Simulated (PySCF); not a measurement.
Zn(SeH)(OSiH3) (H4OSeSiZn), SMILES [SeH][Zn][O][SiH3]. Atoms are numbered in the order given.

```xyz
8

Zn     0.0688     0.0989    -0.1688
Se    -1.0217     0.9978     1.6295
H     -2.2841     0.3523     1.2111
O      0.9387    -0.5036    -1.5957
Si     1.5772    -1.8748    -2.2430
H      0.5115    -2.8513    -2.6379
H      2.4857    -2.5784    -1.2801
H      2.3703    -1.5399    -3.4623
```
Charge 0, spin multiplicity 1.

Geometry optimised at B3LYP-D3(BJ)/def2-SVP. The structure was generated by enumeration; whether it is a known compound was not checked. One conformer was computed; it need not be the lowest.

Level of theory: PBE/def2-TZVP (PySCF).

ESP charges are fitted to the potential on shells at 1.4 to 2.0 van der Waals radii. Atomic charges (e):

```json
[
 {"atom": "Zn1", "Mulliken": "0.36", "IAO": "1.27", "Löwdin": "0.13", "ESP fit": "0.58", "meta-Löwdin": "1.15"},
 {"atom": "Se2", "Mulliken": "-0.23", "IAO": "-0.59", "Löwdin": "0.05", "ESP fit": "-0.30", "meta-Löwdin": "-0.55"},
 {"atom": "H3", "Mulliken": "0.13", "IAO": "0.07", "Löwdin": "0.08", "ESP fit": "0.10", "meta-Löwdin": "0.08"},
 {"atom": "O4", "Mulliken": "-0.39", "IAO": "-1.11", "Löwdin": "-0.20", "ESP fit": "-0.42", "meta-Löwdin": "-1.02"},
 {"atom": "Si5", "Mulliken": "0.28", "IAO": "0.82", "Löwdin": "0.09", "ESP fit": "0.18", "meta-Löwdin": "0.68"},
 {"atom": "H6", "Mulliken": "-0.05", "IAO": "-0.16", "Löwdin": "-0.05", "ESP fit": "-0.06", "meta-Löwdin": "-0.12"},
 {"atom": "H7", "Mulliken": "-0.05", "IAO": "-0.16", "Löwdin": "-0.05", "ESP fit": "-0.06", "meta-Löwdin": "-0.12"},
 {"atom": "H8", "Mulliken": "-0.04", "IAO": "-0.14", "Löwdin": "-0.05", "ESP fit": "-0.03", "meta-Löwdin": "-0.11"}
]
```
